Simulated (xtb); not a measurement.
xtb input (GFN2-xTB):

```bash
xtb mol.xyz --gfn 2 --ohess tight --chrg 1 --uhf 1
```
mol.xyz:
```
3

Zr    -0.03046966     0.02157845     0.02574984
O      1.34666167     0.23223130    -1.11072101
O     -1.38543219    -0.23937800     1.13197963
```

Output:

```
           -------------------------------------------------
          |                Calculation Setup                |
           -------------------------------------------------

           -------------------------------------------------
          |                 G F N 2 - x T B                 |
           -------------------------------------------------

        Reference                      10.1021/acs.jctc.8b01176
      * Hamiltonian:
        H0-scaling (s, p, d)           1.850000    2.230000    2.230000
        zeta-weighting                 0.500000
      * Dispersion:
        s8                             2.700000
        a1                             0.520000
        a2                             5.000000
        s9                             5.000000
      * Repulsion:
        kExp                           1.500000    1.000000
        rExp                           1.000000
      * Coulomb:
        alpha                          2.000000
        third order                    shell-resolved
        anisotropic                    true
        a3                             3.000000
        a5                             4.000000
        cn-shift                       1.200000
        cn-exp                         4.000000
        max-rad                        5.000000

          ...................................................
          :                      SETUP                      :
          :.................................................:
          :  # basis functions                  18          :
          :  # atomic orbitals                  17          :
          :  # shells                            7          :
          :  # electrons                        15          :
          :  max. iterations                   250          :
          :  Hamiltonian                  GFN2-xTB          :
          :  restarted?                      false          :
          :  GBSA solvation                  false          :
          :  PC potential                    false          :
          :  electronic temp.          300.0000000     K    :
          :  accuracy                    1.0000000          :
          :  -> integral cutoff          0.2500000E+02      :
          :  -> integral neglect         0.1000000E-07      :
          :  -> SCF convergence          0.1000000E-05 Eh   :
          :  -> wf. convergence          0.1000000E-03 e    :
          :  Broyden damping             0.4000000          :
          :  net charge                          1          :
          :  unpaired electrons                  1          :
          ...................................................

 iter      E             dE          RMSdq      gap      omega  full diag
   1     -8.8878637 -0.888786E+01  0.314E+01    0.52       0.0  T
   2     -9.0236275 -0.135764E+00  0.221E+01    3.14       1.0  T
   3     -8.9262777  0.973498E-01  0.995E+00    0.41       1.0  T
   4     -9.0642946 -0.138017E+00  0.956E-01    1.88       1.0  T
   5     -9.0552889  0.900571E-02  0.153E+00    1.80       1.0  T
   6     -9.0643793 -0.909032E-02  0.505E-01    1.82       1.0  T
[...]
 q only:       -0.034       2.280       0.527
   full:       -0.027       4.029       0.910      10.499
molecular quadrupole (traceless):
                xx          xy          yy          xz          yz          zz
 q only:       -2.499      -0.582       3.929       2.070       1.327      -1.431
  q+dip:       -5.479      -0.771       9.288       2.550       3.184      -3.809
   full:       -5.808      -1.518       8.785       5.959       2.861      -2.978

           -------------------------------------------------
          |                Geometry Summary                 |
           -------------------------------------------------

      molecular mass/u    :      123.2224514
   center of mass at/Å    :       -0.0211822       0.4597282       0.1152536
  moments of inertia/u·Å² :        0.3101691E+02   0.6384992E+02   0.9486683E+02
rotational constants/cm⁻¹ :        0.5434982E+00   0.2640196E+00   0.1776979E+00

 * 2 selected distances

     #   Z          #   Z                                           value/Å
     1  40 Zr       2   8 O                                       1.8178781 (min)
     1  40 Zr       3   8 O                                       1.8178931 (max)

 * 1 distinct bonds (by element types)

   Z      Z             #   av. dist./Å        max./Å        min./Å
   8 O   40 Zr          2     1.8178856     1.8178931     1.8178781

           -------------------------------------------------
          |               Frequency Printout                |
           -------------------------------------------------
 projected vibrational frequencies (cm⁻¹)
eigval :       -0.00    -0.00     0.00     0.00     0.00     0.00
eigval :      161.05   634.14   681.07
 reduced masses (amu)
   1: 51.99   2: 76.67   3: 75.79   4: 43.77   5: 20.97   6: 19.80   7: 26.50   8: 29.15
   9: 25.04
 IR intensities (km·mol⁻¹)
   1:  6.02   2: 14.72   3: 12.98   4: 68.59   5: 24.87   6: 18.97   7: 32.46   8:  7.05
   9:  4.52
 Raman intensities (Ä⁴*amu⁻¹)
   1:  0.00   2:  0.00   3:  0.00   4:  0.00   5:  0.00   6:  0.00   7:  0.00   8:  0.00
   9:  0.00
 output can be read by thermo (or use thermo option).
 writing <g98.out> molden fake output.
 recommended (thermochemical) frequency scaling factor: 1.0
           -------------------------------------------------
          |             Thermodynamic Functions             |
           -------------------------------------------------

c2v symmetry found (for desy threshold:  0.10E+00) used in thermo

          ...................................................
          :                      SETUP                      :
          :.................................................:
          :  # frequencies                           3      :
          :  # imaginary freq.                       0      :
          :  linear?                             false      :
          :  only rotor calc.                    false      :
          :  symmetry                              c2v      :
          :  rotational number                       2      :
          :  scaling factor                  1.0000000      :
          :  rotor cutoff                   50.0000000 cm⁻¹ :
          :  imag. cutoff                  -20.0000000 cm⁻¹ :
          :.................................................:

    mode    ω/cm⁻¹     T·S(HO)/kcal·mol⁻¹    T·S(FR)/kcal·mol⁻¹   T·S(vib)
   ------------------------------------------------------------------------
       1    161.05    -0.75653 ( 99.08%)    -0.70955 (  0.92%)    -0.75610
   ------------------------------------------------------------------------

   temp. (K)  partition function   enthalpy   heat capacity  entropy
                                   cal/mol     cal/K/mol   cal/K/mol   J/K/mol
Note: The following floating-point exceptions are signalling: IEEE_DENORMAL
normal termination of xtb
 298.15  VIB   2.02                  556.588      3.708      3.260
         ROT  0.166E+05              888.752      2.981     22.286
         INT  0.334E+05             1445.340      6.689     25.546
         TR   0.132E+28             1481.254      4.968     40.322
         TOT                        2926.5943    11.6573    65.8682   275.5925

       T/K    H(0)-H(T)+PV         H(T)/Eh          T*S/Eh         G(T)/Eh
   ------------------------------------------------------------------------
    298.15    0.466382E-02    0.802699E-02    0.312961E-01   -0.232691E-01
   ------------------------------------------------------------------------

         :::::::::::::::::::::::::::::::::::::::::::::::::::::
         ::                  THERMODYNAMIC                  ::
         :::::::::::::::::::::::::::::::::::::::::::::::::::::
         :: total free energy          -9.078783628319 Eh   ::
         ::.................................................::
         :: total energy               -9.055514511109 Eh   ::
         :: zero point energy           0.003363165316 Eh   ::
         :: G(RRHO) w/o ZPVE           -0.026632282527 Eh   ::
         :: G(RRHO) contrib.           -0.023269117211 Eh   ::
         :::::::::::::::::::::::::::::::::::::::::::::::::::::

optimized geometry written to: xtbopt.xyz

           -------------------------------------------------
          | TOTAL ENERGY               -9.055514511109 Eh   |
          | TOTAL ENTHALPY             -9.047487520927 Eh   |
          | TOTAL FREE ENERGY          -9.078783628319 Eh   |
          | GRADIENT NORM               0.000029219474 Eh/α |
          | HOMO-LUMO GAP               2.958568614073 eV   |
           -------------------------------------------------

------------------------------------------------------------------------
------------------------------------------------------------------------
 total:
 SCF:
 ANC optimizer:
 analytical hessian:
```
